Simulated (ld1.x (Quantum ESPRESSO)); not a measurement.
## Building the PAW potential for polonium (Po) (LDA (PZ), fully relativistic).

- Element: Po (Z = 84)
- Generator: ld1.x (Quantum ESPRESSO) 7.5
- Type: PAW
- Functional: LDA (PZ)
- Relativity: fully relativistic
- Frozen core: [Kr] 4d10 4f14 5s2
- Valence charge: 22
- Reference configuration: 5p6 5d10 6s2 6p4
- Partial waves: 6s (bound): rcut 1.45, rcutus 1.55 bohr; 6s channel at 2.35 Ry: rcut 1.45, rcutus 1.55 bohr; 5p (bound): rcut 1.20, rcutus 1.35 bohr; 6p (bound): rcut 1.20, rcutus 1.35 bohr; 5d (bound): rcut 1.25, rcutus 1.50 bohr; 5d channel at -1.95 Ry: rcut 1.25, rcutus 1.50 bohr
- Local potential: all-electron potential smoothed inside 1.15 bohr (lloc = -1)
- Core correction: Bessel-smoothed model core inside 1.40 bohr
- Augmentation charge: BESSEL, radius 1.30 bohr

Open shells are filled in proportion to 2j + 1 (rel_dist='average').

All-electron outer shells of the reference configuration (LDA (PZ), scalar-relativistic, ld1.x):

| shell | level (eV) | outermost node (bohr) | outermost maximum (bohr) |
| --- | --- | --- | --- |
| 4f | -173.49 | – | 0.34 |
| 5s | -172.13 | 0.43 | 0.76 |
| 5p | -106.27 | 0.47 | 0.83 |
| 5d | -33.33 | 0.50 | 0.99 |
| 6s | -17.20 | 0.96 | 1.79 |
| 6p | -5.82 | 1.11 | 2.30 |

Problem. Does the generator finish with these settings?

Solution. No. ld1.x (Quantum ESPRESSO) 7.5 stopped with "new_paw_hamiltonian: negative rho": the pseudo-density turned negative during the self-consistent test, most likely because a state had been found with a wrong node count and its wave set to zero before. Before that it printed "Warning: n=1, l=0 expected 0 nodes, found 1".

Time and hardware: the calculation behind this lasted 1 s of wall time on one thread (processor not recorded).
